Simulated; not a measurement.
Born–Oppenheimer molecular dynamics of ClGaH₆Si (9 atoms, charge 0, multiplicity 1). It starts at the highest image of a converged band, a first-order saddle point between two minima.

Theory: RKS r2SCAN/def2-SVP.

| Property | Result |
| --- | --- |
| ensemble | NVE (velocity Verlet) |
| time step | 0.5 fs |
| steps asked | 200 |
| starting velocities drawn for | 100 K |
| seed | 10812 |

First frame:

```xyz
9
Properties=species:S:1:pos:R:3
Ga -1.117 -0.319 -0.683
Cl 0.335 0.843 -2.366
H -1.111 -1.811 -1.112
H -2.288 0.668 -0.430
H 0.554 0.538 -0.885
Si 0.719 0.033 1.028
H 1.950 -0.800 0.888
H 1.088 1.417 1.449
H -0.129 -0.568 2.113
```

**Question.** What does the run give?

**Answer.** The run went to its last step.

* steps done: 200
* time covered: 100 fs
* mean temperature over the second half: 1334 K
* spread of the potential energy over the second half: 7.8 meV per atom
* mean potential energy of the second half above the start: -124.1 meV per atom

The conserved energy stayed within 0.1 meV per atom of its start (net change 0.02 meV per atom), so the integration is sound. The system heated up, since it started high on the potential surface and ran downhill. A run of 0.1 ps of so small a system gives no equilibrium averages. The orbitals stay closed-shell, which can raise the energy where a bond breaks towards radicals; this wasn't checked here.

**Question.** What happens to the structure?

**Answer.** The step under study would form Ga1–Si6, Cl2–H5 and break Ga1–Cl2, H5–Si6. These pairs go: Ga1–Si6 2.53 → 4.11 Å, Cl2–H5 1.53 → 5.28 Å, Ga1–Cl2 2.51 → 2.29 Å, H5–Si6 1.99 → 1.44 Å. In the last frame they stand as before the step (other bonds may differ from the relaxed reactants and products). Also parted: Ga1–H5 1.89 → 4.83 Å. It ends as ClGaH2 + H4Si. Pairs count as bonded within 1.25 times the sum of covalent radii (0.12 Å more for H–H). Another seed would give other details.

**Question.** How do temperature and energy run in time?

**Answer.** 
```json
{"time (fs)": "0.0", "T (K)": "100", "potential energy less start (eV)": "0.000", "conserved less start (meV/atom)": "0.00"}
{"time (fs)": "3.0", "T (K)": "75", "potential energy less start (eV)": "0.023", "conserved less start (meV/atom)": "0.02"}
{"time (fs)": "6.0", "T (K)": "70", "potential energy less start (eV)": "0.027", "conserved less start (meV/atom)": "0.01"}
{"time (fs)": "9.0", "T (K)": "57", "potential energy less start (eV)": "0.039", "conserved less start (meV/atom)": "0.01"}
{"time (fs)": "12.0", "T (K)": "46", "potential energy less start (eV)": "0.049", "conserved less start (meV/atom)": "0.02"}
{"time (fs)": "15.0", "T (K)": "80", "potential energy less start (eV)": "0.018", "conserved less start (meV/atom)": "0.01"}
{"time (fs)": "18.0", "T (K)": "118", "potential energy less start (eV)": "-0.016", "conserved less start (meV/atom)": "0.03"}
{"time (fs)": "21.0", "T (K)": "236", "potential energy less start (eV)": "-0.123", "conserved less start (meV/atom)": "0.02"}
{"time (fs)": "24.0", "T (K)": "392", "potential energy less start (eV)": "-0.264", "conserved less start (meV/atom)": "-0.03"}
{"time (fs)": "27.0", "T (K)": "416", "potential energy less start (eV)": "-0.286", "conserved less start (meV/atom)": "0.02"}
{"time (fs)": "30.0", "T (K)": "575", "potential energy less start (eV)": "-0.431", "conserved less start (meV/atom)": "-0.08"}
{"time (fs)": "33.0", "T (K)": "613", "potential energy less start (eV)": "-0.464", "conserved less start (meV/atom)": "0.02"}
{"time (fs)": "36.0", "T (K)": "749", "potential energy less start (eV)": "-0.587", "conserved less start (meV/atom)": "-0.01"}
{"time (fs)": "39.0", "T (K)": "931", "potential energy less start (eV)": "-0.752", "conserved less start (meV/atom)": "-0.04"}
{"time (fs)": "42.0", "T (K)": "972", "potential energy less start (eV)": "-0.789", "conserved less start (meV/atom)": "0.03"}
{"time (fs)": "45.0", "T (K)": "1080", "potential energy less start (eV)": "-0.887", "conserved less start (meV/atom)": "-0.02"}
{"time (fs)": "48.0", "T (K)": "1152", "potential energy less start (eV)": "-0.952", "conserved less start (meV/atom)": "0.02"}
{"time (fs)": "51.0", "T (K)": "1279", "potential energy less start (eV)": "-1.067", "conserved less start (meV/atom)": "-0.03"}
{"time (fs)": "54.0", "T (K)": "1298", "potential energy less start (eV)": "-1.084", "conserved less start (meV/atom)": "-0.02"}
{"time (fs)": "57.0", "T (K)": "1274", "potential energy less start (eV)": "-1.062", "conserved less start (meV/atom)": "0.01"}
{"time (fs)": "60.0", "T (K)": "1292", "potential energy less start (eV)": "-1.079", "conserved less start (meV/atom)": "-0.03"}
{"time (fs)": "63.0", "T (K)": "1210", "potential energy less start (eV)": "-1.004", "conserved less start (meV/atom)": "0.03"}
{"time (fs)": "66.0", "T (K)": "1259", "potential energy less start (eV)": "-1.049", "conserved less start (meV/atom)": "-0.02"}
{"time (fs)": "69.0", "T (K)": "1262", "potential energy less start (eV)": "-1.052", "conserved less start (meV/atom)": "0.00"}
{"time (fs)": "72.0", "T (K)": "1273", "potential energy less start (eV)": "-1.061", "conserved less start (meV/atom)": "0.01"}
{"time (fs)": "75.0", "T (K)": "1320", "potential energy less start (eV)": "-1.104", "conserved less start (meV/atom)": "-0.02"}
{"time (fs)": "78.0", "T (K)": "1302", "potential energy less start (eV)": "-1.087", "conserved less start (meV/atom)": "0.03"}
{"time (fs)": "81.0", "T (K)": "1418", "potential energy less start (eV)": "-1.193", "conserved less start (meV/atom)": "-0.02"}
{"time (fs)": "84.0", "T (K)": "1455", "potential energy less start (eV)": "-1.226", "conserved less start (meV/atom)": "-0.01"}
{"time (fs)": "87.0", "T (K)": "1452", "potential energy less start (eV)": "-1.223", "conserved less start (meV/atom)": "0.01"}
{"time (fs)": "90.0", "T (K)": "1475", "potential energy less start (eV)": "-1.245", "conserved less start (meV/atom)": "-0.03"}
{"time (fs)": "93.0", "T (K)": "1380", "potential energy less start (eV)": "-1.158", "conserved less start (meV/atom)": "0.03"}
{"time (fs)": "96.0", "T (K)": "1379", "potential energy less start (eV)": "-1.157", "conserved less start (meV/atom)": "-0.01"}
{"time (fs)": "99.0", "T (K)": "1345", "potential energy less start (eV)": "-1.127", "conserved less start (meV/atom)": "0.00"}
```

Time of the run: 10 min on 2 threads of Arm Neoverse V2, on a shared host, peak memory 0.17 GiB.
